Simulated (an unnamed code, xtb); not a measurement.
One start, two levels: [Cl4HSi2]+ (intended: bonds 4 Cl–Si, 1 H–Si, 1 Si–Si), flat 2D drawing taken as the geometry.

```xyz
7

Cl    -1.5140    -1.3697     1.9798
Si     0.1362    -0.9164     0.8096
Si     0.0268     0.6088    -0.5904
Cl    -0.0826     2.1340    -1.9903
Cl     1.9955     0.2516    -1.1334
Cl    -1.9419     0.9659    -0.0474
H      1.3798    -1.6740     0.9720
```
Charge +1, spin multiplicity 1.

With GFN2-xTB in xtb 6.7.1 the first stationary point (very flat minimum (lowest mode 9 cm⁻¹; its symmetry is not resolved)) lies 2.74 eV below the start; the intended bonds are there; point group C1.

Question: What does B3LYP (VWN5)/def2-TZVP, restricted (unnamed code) give from the same start?

Answer: The same connectivity: the first stationary point (saddle of order 2, 133i, 54i cm⁻¹; Cs, probably held by the symmetry of the start) lies 1.24 eV below the start; after following the imaginary mode down by a further 2.19 eV, the intended bonds are there; point group Cs.
Distances (Å): Cl1–Si2 1.981, Si2–Si3 2.390, Si2–H7 1.478, Si3–Cl4 2.019, Si3–Cl5 2.019, Si3–Cl6 2.007; angles (°): Cl1–Si2–Si3 123.3, Cl1–Si2–H7 112.3, Si3–Si2–H7 124.4, Si2–Si3–Cl4 102.3, Si2–Si3–Cl5 102.2, Si2–Si3–Cl6 108.6, Cl4–Si3–Cl5 113.6, Cl4–Si3–Cl6 114.2, Cl5–Si3–Cl6 114.2. GFN2-xTB: The run left the plane of its flat start without a push: numerical noise or an electronic solution of lower symmetry broke it. Bonds are judged by distance (1.2 times the sum of covalent radii, 1.32 for bridging hydrogen, 1.5 where pieces are held stiffly; atoms across a flat four-ring of two O, N, S or halogen bridges, and doubly bridged s-block atoms, are not joined).
